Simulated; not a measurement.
Values are calculated unless marked as measured or tabulated.
Sc4+, 17 electrons, occupied as [He] 2s2 2p5 3s2 3p5 4f1 (not the ground configuration). Code: a radial shooting solver on a logarithmic mesh with Libxc functionals. Model: scalar-relativistic Kohn-Sham, SOGGA, spin-polarised, spherical densities, point nucleus; open shells are filled with parallel spins first.

Normalised radial functions P(r) = r R(r), r in bohr:

```
   r/bohr * 3s up, o 3s down, + 3p up (the largest magnitude, 1.14, reaches the edge; | marks zero, & curves that meet)
 0.009067                             +   &
  0.01181                             +    &
   0.0155                             |+    &
  0.02018                             |+     &
  0.02649                             | +     &
  0.03449                             | +     &
  0.04491                             |   +   &
  0.05895                             |    +&
  0.07676                             |   &   +
   0.1007                            &|         +
   0.1312                      *o     |           +
   0.1708                 &           |             +
   0.2242              *o             |            +
    0.292                 &           |       +
   0.3832                         o* +|
    0.499                  +          |        &
   0.6498        +                    |                    &
   0.8529   +                         |                          &
    1.111      +                      |                       &
    1.458              +              |             &
    1.898                      +      |     &
    2.472                           + | &
    3.244                             &
    4.224                             &
    5.545                             &
     7.22                             &
    9.402                             &
```

3s up: eigenvalue -123.16 eV, 2 radial nodes at r = 0.0957, 0.413 bohr, <r> = 0.978 bohr, 90 % of the charge inside 1.44 bohr. 3s down: eigenvalue -120.84 eV, 2 radial nodes at r = 0.0957, 0.414 bohr, <r> = 0.983 bohr, 90 % of the charge inside 1.45 bohr. 3p up: eigenvalue -100.45 eV, 1 radial node at r = 0.378 bohr, <r> = 1.01 bohr, 90 % of the charge inside 1.52 bohr.

The calculation behind this took 0.18 s of wall time on one thread (processor not recorded).
